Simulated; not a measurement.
Results at the PBE0-D4/def2-TZVP geometry: size of the dipole moment (B3LYP/def2-TZVPP) 2.27 D; LUMO energy (ωB97M-V/def2-TZVPP) 1.83 eV; size of the dipole moment (ωB97M-V/def2-TZVPP) 2.29 D.

(1) Which molecule gave them?
A. `FC1C=C1`
B. `BN(C)CN`
C. `CO[SiH2]B(O)F`
D. `Cl[CH2][AlH][SeH]`

## Answers

(1) A. The others give `BN(C)CN`: 1.18, 1.78, 1.17; `CO[SiH2]B(O)F`: 3.11, 1.52, 3.11; `Cl[CH2][AlH][SeH]`: 1.72, 0.30, 1.79.

B3LYP here is the variant with VWN-RPA as its local correlation; programs differ in this.

Wall time of a run on species here: PBE0-D4/def2-TZVP vibrational analysis, 61 s. It ran on 2 threads of Arm Neoverse V1. Shared host; development build.
